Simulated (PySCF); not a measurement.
# Radial density of Po⁺ (polonium, charge +1)

UHF, [Xe] 4f14 5d10 6s2 6p3, high-spin 4S determinant. All numbers are calculated (PySCF 2.14, a scalar-relativistic core potential, in aug-cc-pVDZ-PP with ECP60MDF). This is the valence pseudo-density: the core potential removes the inner electrons and smooths the orbitals near the nucleus.

```tsv
r (bohr)	4πr²ρ (e/bohr)	4πr²(ρα − ρβ)
0.00931	2.170e-05	0.0000
0.0157	5.735e-05	0.0000
0.0264	0.0001348	0.0000
0.0443	0.0002410	0.0000
0.0746	0.0003561	0.0000
0.125	0.001693	0.0000
0.211	0.02160	0.0005
0.355	0.6003	0.0130
0.597	11.73	0.2220
1.00	20.92	-0.0462
1.69	6.145	0.9834
2.84	1.754	1.2080
4.78	0.1403	0.1290
8.04	2.722e-05	0.0000
```

Energies and moments cover only the electrons outside the core potential. Spin-orbit coupling, which splits the p, d and f shells strongly at this Z, is absent. Spin-orbit coupling is strong in this species (close to jj coupling), so the high-spin LS determinant is a model state, not a physical level.

Question: Where is the radial spin density 4πr²(ρα − ρβ) most negative, and why is it negative at all?

Answer: Around r = 1.00 bohr, down to -0.0462 e/bohr: exchange with the open shell polarises the paired shells in an unrestricted calculation.

Time and hardware: the PySCF run behind this took 0.04 s of wall time on one thread of AMD EPYC 9R45. The host was shared with other jobs. Work shared with other runs, such as the integrals, isn't counted.
